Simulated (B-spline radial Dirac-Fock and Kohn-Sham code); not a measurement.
Cm³⁺: non-radiative channels of the 3d5/2 vacancy

System: Cm³⁺, configuration [Rn] 5f7, inside a Watson sphere of charge -3 and radius 2.7 Å (a model of the Madelung potential; inside it an electron's potential energy is raised by 16.0 eV).

Level of theory: a relativistic independent-particle model: LDA orbitals of the hole state, radiative multipoles to third order, Auger rates from the Coulomb interaction with a continuum orbital, Dirac-Fock energies; an atomic code on a B-spline grid. Kinetic energies are configuration averages from the vacuum level; the two-hole energies are estimated from single-hole states.

```
transition  kinetic energy (eV)  width (meV)  share (%)
   M5-N1N5               1392.4          123        3.1
   M5-N2N5               1573.4          124        3.1
   M5-N3N5               1874.3          176        4.5
   M5-N4N5               2159.3          256        6.5
   M5-N5N5               2214.0          281        7.1
   M5-N4N7               2554.8          157        4.0
   M5-N5N6               2594.9          245        6.2
   M5-N5N7               2611.6          398       10.1
   M5-N6N7               2989.7          707       17.9
   M5-N7N7               3004.9          482       12.2
```

The listed channels hold 75 % of the non-radiative rate. Summed by principal shells, of 3.95 eV in all: MNN 81.2 %, MNO 17.0 %, MOO 1.0 %, MNP 0.7 %.

Values without a named source are computed, but for edge energies of neutral atoms, which are taken from tables.
